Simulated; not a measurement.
Reaction (ligand exchange at the Nb–N bond): `[CH3][Nb](=[NH])([NH2])[F]` + H–F → `[CH3][Nb](=[NH])([F])[F]` + NH₃

Isolated molecules relaxed with PBE0-D4/def2-TZVP; ΔE leaves out vibrations. CCSD(T)/CBS adds triple-zeta CCSD(T) − MP2 to the extrapolated MP2 energy (def2 sets, frozen cores). This one scheme is used for every species. Functionals use def2-TZVPP. def2 core potentials past Kr. For Nb outer-core shells are correlated without core-valence functions, which leaves a few kJ/mol of doubt a bond. Each species was taken in one conformer, which may not be the lowest.

`[CH3][Nb](=[NH])([NH2])[F]`:

```xyz
11

C    -0.565   -1.257    0.943
Nb    0.634    0.265   -0.006
N     1.050   -0.431   -1.550
N    -0.577    1.748   -0.426
F     2.097    0.678    1.119
H    -1.405   -1.574    0.321
H     0.059   -2.136    1.143
H    -0.956   -0.886    1.898
H     1.467   -0.834   -2.375
H    -0.910    2.400    0.274
H    -0.894    2.028   -1.341
```

H–F:

Cartesian coordinates in Å:
```
F -0.148 -0.239 0.364
H 0.148 0.239 -0.364
```

`[CH3][Nb](=[NH])([F])[F]`:

```xyz
9

C     0.912   -0.648    0.750
Nb   -0.824    0.315   -0.047
N    -0.291    0.799   -1.626
F    -2.191   -0.956   -0.193
F    -1.194    1.826    0.996
H     1.207   -1.495    0.124
H     0.696   -1.008    1.763
H     1.755    0.049    0.791
H    -0.070    1.118   -2.557
```

NH₃:

Z-matrix (Å, degrees):
```
N
H 1 1.013
H 1 1.013 2 107.1
H 1 1.013 2 107.1 3 -114.5
```

Task: Is it downhill or uphill in electronic energy at CCSD(T)/CBS, and by how much? (Estimate.)

Result: Computed: Downhill: ΔE = -17.4 kcal/mol.

Task: What do these levels give: PBE-D4, r2SCANh-D4, B2PLYP, PBE0, CAM-B3LYP, HF/CBS(def2)? (Best estimate.)

Result: Computed: PBE-D4 -20.1, r2SCANh-D4 -21.0, B2PLYP -20.3, PBE0 -20.2, CAM-B3LYP -22.1, HF/CBS(def2) -22.7 kcal/mol.

Largest T1 diagnostic among the species: 0.020, so the coupled-cluster value is less sure than usual.

In def2-TZVPP, CCSD(T) changes the Hartree–Fock value by +4.7 kcal/mol (the triples alone add +0.6 kcal/mol) and MP2 changes it by +6.0 kcal/mol. From r2SCAN to r2SCAN0 (25 % exact exchange), in def2-TZVPP and without D4, ΔE moves by +1.2 kcal/mol. At CCSD(T), def2-SVP lies −2.5 kcal/mol from the extrapolated value and def2-TZVPP −0.5 kcal/mol.

Wall-clock times of runs on species here (2 to 11 atoms): PBE0-D4/def2-TZVPP single point (4 runs), 0.15 to 3.4 s each; PBE-D4/def2-TZVPP single point (4 runs), 0.2 to 3 s each; r2SCANh-D4/def2-TZVPP single point (4 runs), 0.45 to 6 s each; PBE0-D4/def2-TZVP relaxation (4 runs), 0.76 to 38 s each; PBE0-D4/def2-TZVP vibrational analysis (4 runs), 1.2 s to 2.8 min each; CCSD(T)/def2-TZVPP single point (4 runs), 0.25 s to 6.6 min each. They ran on 2 to 4 threads of various AMD EPYC, Arm Neoverse and Intel Xeon processors (where recorded). Some hosts were shared, and the program was a development build.
